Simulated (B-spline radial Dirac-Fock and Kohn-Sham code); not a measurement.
X-ray scattering factor of U¹²⁺

System: the U¹²⁺ ion, [Xe] 4f14 5d10 6s2.

Input of the calculation (task.json; shells as n, l, electrons):

```json
{"items": [{
  "Z": 92,
  "q": 12,
  "cfg": [[1, 0, 2], [2, 0, 2], [2, 1, 6], [3, 0, 2], [3, 1, 6], [3, 2, 10], [4, 0, 2], [4, 1, 6], [4, 2, 10], [4, 3, 14], [5, 0, 2], [5, 1, 6], [5, 2, 10], [6, 0, 2]],
  "A": 238,
  "rrms": 5.8571,
  "do": ["scatter"],
  "s": [0.0, 0.05, 0.1, 0.15, 0.2, 0.25, 0.3, 0.35, 0.4, 0.45, 0.5, 0.6, 0.7, 0.8, 0.9, 1.0, 1.1, 1.2, 1.4, 1.6, 1.8, 2.0, 2.5, 3.0, 3.5, 4.0, 5.0, 6.0],
  "pz": [0, 0.1, 0.2, 0.3, 0.4, 0.5, 0.6, 0.8, 1.0, 1.2, 1.4, 1.6, 1.8, 2.0, 2.5, 3.0, 4.0, 5.0, 7.0, 10.0, 15.0, 20.0, 30.0, 40.0, 60.0, 100.0],
  "hv_scatter": [1000, 5000, 8047.8, 10000, 50000, 200000, 500000, 1000000]
}]}
```

Run with: `python xray_run.py task.json out`

Calculated with a radial B-spline solver, using Dirac-Fock orbitals of the configuration average with a finite nucleus. f₀ is the Fourier transform of the spherical electron density, S the Waller-Hartree incoherent function, and s = sin θ/λ.

```
s (Å⁻¹)      f₀       S
      0  80.000   0.000
   0.05  79.602   0.401
    0.1  78.439   1.520
   0.15  76.593   3.150
    0.2  74.189   5.047
   0.25  71.373   7.018
    0.3  68.295   8.962
   0.35  65.096  10.856
    0.4  61.890  12.715
   0.45  58.766  14.554
    0.5  55.784  16.372
    0.6  50.369  19.901
    0.7  45.727  23.229
    0.8  41.778  26.358
    0.9  38.388  29.288
      1  35.426  31.982
    1.1  32.784  34.404
    1.2  30.389  36.564
    1.4  26.183  40.274
    1.6  22.678  43.480
    1.8  19.864  46.380
      2  17.700  49.053
    2.5  14.344  54.902
      3  12.300  59.498
    3.5  10.498  62.890
      4   8.823  65.419
      5   6.375  69.024
      6   5.133  71.532
```

f₀ starts at the number of electrons, 80, and has fallen to half at s ≈ 0.85 Å⁻¹. The sum of ⟨r²⟩ over the electrons is 21.71 bohr².
